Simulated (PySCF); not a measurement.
SMILES C[C@@]1(O)CC=CCC1, C$_{7}$H$_{12}$O

Cartesian coordinates in Å; atom numbers follow the order of the lines, from 1:
```xyz
20

C    -2.1043    0.2115    0.6534
C    -0.6318   -0.1372    0.3997
O    -0.1816   -1.0533    1.3848
C    -0.4700   -0.7270   -1.0115
C     0.9615   -0.7759   -1.4526
C     1.9365   -0.1208   -0.8469
C     1.7220    0.7337    0.3609
C     0.2516    1.1090    0.5235
H    -2.2285    0.5568    1.6772
H    -2.7331   -0.6659    0.5044
H    -2.4350    0.9954   -0.0224
H    -0.7039   -1.8595    1.3138
H    -0.8920   -1.7377   -1.0331
H    -1.0454   -0.1257   -1.7226
H     1.1622   -1.3888   -2.3213
H     2.9551   -0.2049   -1.1998
H     2.3337    1.6368    0.2961
H     2.0460    0.1750    1.2436
H     0.0918    1.5680    1.4998
H    -0.0399    1.8208   -0.2501
```

The calculation used GIAO BHandHLYP/pcSseg-1 magnetisability, rotational g tensor and spin-rotation constants, non-relativistic, gas phase in PySCF. Geometry: GFN2-xTB.

Q: Give the nuclear spin-rotation constants along the inertial axes (H = +C I·J) beside the isotropic shieldings.

A: Rotational constants 3.2831, 1.8667, 1.5895 GHz. A star marks the isotopologue with that one atom substituted, in its own axes.
| atom | isotope | Caa (kHz) | Cbb (kHz) | Ccc (kHz) | mean (kHz) | σ (ppm) |
| --- | --- | --- | --- | --- | --- | --- |
| H9 | 1H | -0.232 | -0.024 | -0.176 | -0.144 | 30.5 |
| H10 | 1H | -0.239 | -0.066 | -0.148 | -0.151 | 30.7 |
| H11 | 1H | -0.357 | -0.223 | 0.039 | -0.180 | 30.9 |
| H12 | 1H | -0.319 | -0.124 | -0.147 | -0.196 | 31.7 |
| H13 | 1H | -0.300 | -0.066 | -0.105 | -0.157 | 30.2 |
| H14 | 1H | -0.350 | -0.172 | 0.024 | -0.166 | 29.8 |
| H15 | 1H | -0.161 | 0.080 | -0.174 | -0.085 | 26.1 |
| H16 | 1H | 0.329 | -0.196 | -0.168 | -0.012 | 25.8 |
| H17 | 1H | -0.221 | -0.080 | -0.116 | -0.139 | 30.0 |
| H18 | 1H | -0.338 | -0.144 | 0.021 | -0.154 | 29.1 |
| H19 | 1H | -0.256 | 0.016 | -0.187 | -0.142 | 30.2 |
| H20 | 1H | -0.377 | -0.197 | 0.037 | -0.179 | 30.7 |
| C1 | 13C* | 0.451 | 0.348 | 0.279 | 0.360 | 151.9 |
| C2 | 13C* | 0.809 | 0.452 | 0.257 | 0.506 | 119.1 |
| O3 | 17O* | -0.442 | -0.186 | -0.169 | -0.266 | 258.1 |
| C4 | 13C* | 0.639 | 0.345 | 0.265 | 0.416 | 142.3 |
| C5 | 13C* | 1.444 | 0.681 | 0.225 | 0.783 | 54.4 |
| C6 | 13C* | 1.584 | 0.658 | 0.220 | 0.821 | 48.8 |
| C7 | 13C* | 0.530 | 0.295 | 0.224 | 0.350 | 161.0 |
| C8 | 13C* | 0.570 | 0.324 | 0.261 | 0.385 | 150.2 |

For the geometry as given, no vibrational averaging.

Q: How do the rotational constants and the g tensor change when H9, H10, H11, H12, H13, H14, H15, H16, H17, H18, H19, H20 are replaced by deuterium?

A: Constants 2.6328, 1.5527, 1.3110 GHz; g -0.0126, -0.0092, -0.0002, against -0.0155, -0.0110, -0.0003 before.

Run time: the PySCF run behind this (20 atoms in its input) needed 37 s of wall time on one thread of Intel Xeon 6975P-C, with a peak memory of 0.97 GiB. The host was shared with other jobs.
